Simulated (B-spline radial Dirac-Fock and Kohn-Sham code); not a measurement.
**3p3/2 emission of Es²⁺**

System: Es²⁺, configuration [Rn] 5f11.

Calculated with a radial finite-basis atomic code, using a relativistic independent-particle model: LDA orbitals of the hole state, radiative multipoles to third order, Auger rates from the Coulomb interaction with a continuum orbital, Dirac-Fock energies.

```tsv
line	multipole	energy (eV)	width (meV)	share (%)
M3-M4	E1	650.2	0.187	0.0860
M3-M5	E1	898.6	4.80	2.20
M3-N1	E1	3380.7	34.6	15.9
M3-N2	E2	3575.9	0.128	0.0590
M3-N3	E2	3929.3	0.110	0.0505
M3-N4	E1	4236.1	15.8	7.28
Mγ	E1	4299.3	116	53.5
M3-N6	E2	–	0.337	0.155
M3-N7	E2	–	2.01	0.922
M3-O1	E1	4830.4	9.22	4.23
M3-O4	E1	5121.9	3.74	1.72
M3-O5	E1	5135.3	28.2	12.9
M3-P1	E1	5207.9	1.84	0.846
M3-O7	E2	5267.3	0.137	0.0631
```

The listed lines hold 100.0 % of the radiative rate. A dash stands for an energy that rests on an unreliable hole state. The radiative width is 0.218 eV in the length form and 0.217 eV in the velocity form; the two differ because the transition energies are not eigenvalue differences of the potential that gave the orbitals.
